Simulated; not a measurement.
Db, 105 electrons, occupied as [Rn] 5f14 6d3 7s2.

All-electron calculation, scalar-relativistic Kohn-Sham, LDA (Slater exchange, Perdew-Wang correlation), spin-polarised, spherical densities, finite nucleus; open shells are filled with parallel spins first (spin-orbit coupling, left out, can overturn this in heavy ions); Fermi nuclear charge, rms radius 5.96 fm (estimated from 0.836 A^(1/3) + 0.57 fm); hard spherical wall at 3.5 bohr. Program: a radial shooting solver on a logarithmic mesh with Libxc functionals.

Energy parts (eV):
total: -1072895.64
kinetic: 1350026.18
electron-nucleus: -2798848.40
Hartree: 391864.77
exchange-correlation: -15938.19

Orbitals (lengths in bohr, moments of r in powers of bohr; r(max) is where P^2 peaks; r(90%) holds 90 % of the orbital's charge):
orbital  occ.  eigenvalue (eV)  r(90%)    r(max)
1s up       1        -161499.1  0.0208  0.006220
1s down     1        -161499.1  0.0208  0.006220
2s up       1        -31863.33  0.0730   0.03883
2s down     1        -31863.26  0.0730   0.03883
2p up       3        -24984.06  0.0743   0.03477
2p down     3        -24983.99  0.0743   0.03477
3s up       1        -8364.715   0.177    0.1112
3s down     1        -8364.687   0.177    0.1112
3p up       3        -6509.159   0.192    0.1176
3p down     3        -6509.131   0.192    0.1176
3d up       5        -5220.042   0.181   0.09688
3d down     5        -5219.995   0.181   0.09689
4s up       1        -2282.849   0.368    0.2464
4s down     1        -2282.791   0.368    0.2464
4p up       3        -1680.363   0.409    0.2704
4p down     3        -1680.306   0.409    0.2704
4d up       5        -1189.420   0.431    0.2729
4d down     5        -1189.355   0.431    0.2729
4f up       7        -708.9512   0.429    0.2314
4f down     7        -708.8909   0.429    0.2314
5s up       1        -537.5790   0.725    0.4959
5s down     1        -537.4530   0.725    0.4959
5p up       3        -340.5409   0.836    0.5603
5p down     3        -340.4248   0.836    0.5603
5d up       5        -167.8577   0.978    0.6209
5d down     5        -167.7245   0.977    0.6210
5f up       7         -10.7485    1.43    0.7235
5f down     7         -10.3314    1.41    0.7227
6s up       1         -71.6529    1.59     1.024
6s down     1         -70.9118    1.58     1.021
6p up       3         -25.8535    2.07     1.261
6p down     3         -24.5365    2.06     1.254
6d up       3           9.5447    2.62     1.777
6d down     0          11.2746    2.63     1.769
6f up       0          38.9039    2.90     2.377
6f down     0          40.4926    2.90     2.384
7s up       1          10.4533    2.84     2.264
7s down     1          12.0627    2.84     2.267
7p up       0          28.6233    2.94     2.512
7p down     0          29.9580    2.95     2.514
7d up       0          57.2220    3.01     2.721
7d down     0          58.4152    3.01     2.724

The highest occupied level is 7s down at 12.063 eV. The configuration is held as typed, so some empty levels lie below it. The electron density at the nucleus is 2.127e+07 e/bohr^3 (large components only). Summed over all electrons, <r^2> = 63.29 bohr^2, which gives a Langevin (diamagnetic) susceptibility term of -50.1 x 10^-6 cm^3/mol. The density falls to 0.001 e/bohr^3 at r = 3.32 bohr. The pressure on the wall is 400 GPa. The spin density at the nucleus is -42.80 e/bohr^3 (1s -0.59, 2s -3.17, 3s 1.01, 4s 1.12, 5s 0.58, 6s -71.22, 7s 29.47). Spin moment in Bohr magnetons: 3.

The run behind this took 0.36 s (wall time) on one thread (processor not recorded).
